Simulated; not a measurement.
Rf4+, 100 electrons, occupied as [Rn] 5f14. Calculated with a radial shooting solver on a logarithmic mesh with Libxc functionals: scalar-relativistic Kohn-Sham, LDA (Slater exchange, Perdew-Wang correlation), spin-polarised, spherical densities, finite nucleus; Fermi nuclear charge, rms radius 5.95 fm (estimated from 0.836 A^(1/3) + 0.57 fm).

Normalised radial functions P(r) = r R(r), r in bohr:

```
   r/bohr * 5d (the largest magnitude, 1.39, reaches the edge; | marks zero)
0.0004825                             *
0.0006435                             *
0.0008651                             *
 0.001154                             *
 0.001539                             *
 0.002053                             *
  0.00276                             *
 0.003681                             *
 0.004909                             *
   0.0066                             *
 0.008803                             *
  0.01174                             |*
  0.01566                             |*
  0.02105                             | *
  0.02808                             |   *
  0.03745                             |     *
  0.05036                             |        *
  0.06716                             |          *
  0.08958                             |         *
   0.1195                             |   *
   0.1606                     *       |
   0.2142             *               |
   0.2858                  *          |
   0.3842                             |     *
   0.5124                             |                      *
   0.6834                             |                          *
   0.9115                             |                 *
    1.226                             |       *
    1.635                             | *
     2.18                             *
    2.931                             *
    3.909                             *
```

5d: eigenvalue -208.49 eV, 2 radial nodes at r = 0.132, 0.351 bohr, <r> = 0.688 bohr, 90 % of the charge inside 0.997 bohr.

Time and hardware: the calculation behind this took 0.44 s on one thread (processor not recorded).
